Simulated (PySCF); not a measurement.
## Substituent chemical shifts

Parent skeleton `[Cl:1][CH:2]1[CH:3]=[CH:4][SiH2:5]1`; one hydrogen on atom 3 is replaced by X. Hydrogens on one atom are averaged.

- geometry: GFN2-xTB
- shieldings: GIAO PBE0/pcSseg-1
- program: PySCF 2.14.0 with density-fitted response routines
- one conformer, rapidly exchanging positions averaged, non-relativistic Hamiltonian, no solvent

δ = σ(ref) − σ, references computed at the same level: ³⁵Cl (σref 949.78) against HCl; ¹³C (σref 186.93), ²⁹Si (σref 349.16), ¹H (σref 31.72) against TMS.

Q: Give δ (ppm) for X = nPr, tBu, CH2CN, OC2H5, C2H5, 2-furyl, CHO, cBu, CHCl2.

A: 
```
      X                       SMILES    Cl1    C2     C3     C4    Si5  H(C2)  H(C4)  H(Si5)
    nPr        CCCC1=C[SiH2][C@H]1Cl  111.2  50.0  180.8  138.3  -33.4   4.30   6.02    4.95
    tBu  CC(C)(C)C1=C[SiH2][C@@H]1Cl  134.9  52.2  189.1  133.5  -36.8   4.49   6.02    4.92
  CH2CN      N#CCC1=C[SiH2][C@@H]1Cl  118.7  52.2  168.1  143.6  -31.9   4.64   6.30    4.98
  OC2H5        CCOC1=C[SiH2][C@H]1Cl  136.9  51.1  173.9  104.1  -52.0   4.54   4.65    4.69
   C2H5        CCC1=C[SiH2][C@@H]1Cl  113.5  50.4  183.1  135.2  -32.8   4.41   5.93    4.94
2-furyl    Cl[C@H]1[SiH2]C=C1c1ccco1  130.3  50.3  161.2  129.5  -31.0   4.60   6.32    5.07
    CHO        O=CC1=C[SiH2][C@H]1Cl  141.3  47.1  169.6  162.5  -30.7   4.62   7.32    5.03
    cBu    Cl[C@@H]1[SiH2]C=C1C1CCC1  112.4  50.1  184.3  130.6  -35.4   4.26   5.86    4.91
  CHCl2    ClC(Cl)C1=C[SiH2][C@H]1Cl  116.5  50.2  170.4  144.0  -35.9   4.53   6.85    4.91
```

Q: Which position responds most, and to which substituents?

A: C4: from 104.1 ppm with OC2H5 to 162.5 ppm with CHO.

Time and hardware: 9 timed runs behind this (PBE0/pcSseg-1 NMR shielding; inputs of 12 to 22 atoms) took 17 to 68 s of wall time each (median 45 s), on one thread of various Arm Neoverse and Intel Xeon processors. The hosts were shared with other jobs, which can slow a run.
